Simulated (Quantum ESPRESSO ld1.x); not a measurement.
Values are calculated unless marked as measured or tabulated.
All-electron atom: Md VI in [Rn] 5f10 (the NIST ground configuration).

Level of theory: Dirac Kohn-Sham, relativistic LDA (MacDonald-Vosko exchange, VWN5 correlation), spin-unpolarised, spherical densities, point nucleus; open shells fill j = l - 1/2 first (ld1.x of Quantum ESPRESSO 7.5).

Energy parts (eV):
| part | energy |
|---|---|
| total | -972472 |
| kinetic | 1264378 |
| electron-nucleus | -2575980 |
| Hartree | 351487 |
| exchange-correlation | -12357 |

Orbitals (lengths in bohr, moments of r in powers of bohr):
orbital  occ.  eigenvalue (eV)      <r>  small-component weight
1s1/2       2      -145080.003  0.01184                1.59e-01
2s1/2       2       -28180.327  0.04879                3.81e-02
2p1/2       2       -27236.120  0.03899                3.82e-02
2p3/2       4       -21174.561  0.05048                3.09e-02
3s1/2       2        -7373.084   0.1277                1.33e-02
3p1/2       2        -6948.926   0.1193                1.32e-02
3p3/2       4        -5515.800   0.1398                1.10e-02
3d3/2       4        -4879.705   0.1198                1.10e-02
3d5/2       6        -4605.139   0.1257                1.05e-02
4s1/2       2        -2024.932   0.2752                5.00e-03
4p1/2       2        -1829.494   0.2721                4.89e-03
4p3/2       4        -1437.981   0.3112                4.05e-03
4d3/2       4        -1137.917   0.3043                3.84e-03
4d5/2       6        -1068.517   0.3154                3.65e-03
4f5/2       6         -670.997   0.2972                3.31e-03
4f7/2       8         -651.504   0.3025                3.23e-03
5s1/2       2         -519.702   0.5566                1.76e-03
5p1/2       2         -438.629   0.5728                1.65e-03
5p3/2       4         -335.208   0.6538                1.33e-03
5d3/2       4         -218.369   0.7099                1.12e-03
5d5/2       6         -202.917   0.7368                1.05e-03
5f5/2       6          -72.198   0.9601                6.30e-04
5f7/2       4          -69.682   0.9828                6.04e-04
6s1/2       2         -124.320    1.189                4.60e-04
6p1/2       2          -98.637    1.296                3.85e-04
6p3/2       4          -79.777    1.506                2.88e-04
6d3/2       0          -49.707    1.896                1.77e-04
6d5/2       0          -47.828    1.965                1.66e-04
7s1/2       0          -45.231    2.505                1.21e-04

The highest occupied level is 5f7/2 at -69.682 eV. For comparison, the ionisation energy in NIST's Atomic Spectra Database is 76 eV (theoretical). In exact Kohn-Sham theory the highest level is minus the ionisation energy, but local and semilocal functionals leave it too shallow, through self-interaction and a potential that decays too fast; potentials with the right tail come closer.

Run on one thread of a shared host, so times are rough (Intel(R) Xeon(R) Processor @ 2.60GHz): 1 s of CPU time, 1.1 s wall, 38 iterations on 2153 mesh points.

Beside tabulated values, note that spin-unpolarised runs miss the spin-polarisation part of the exchange energy of open shells.
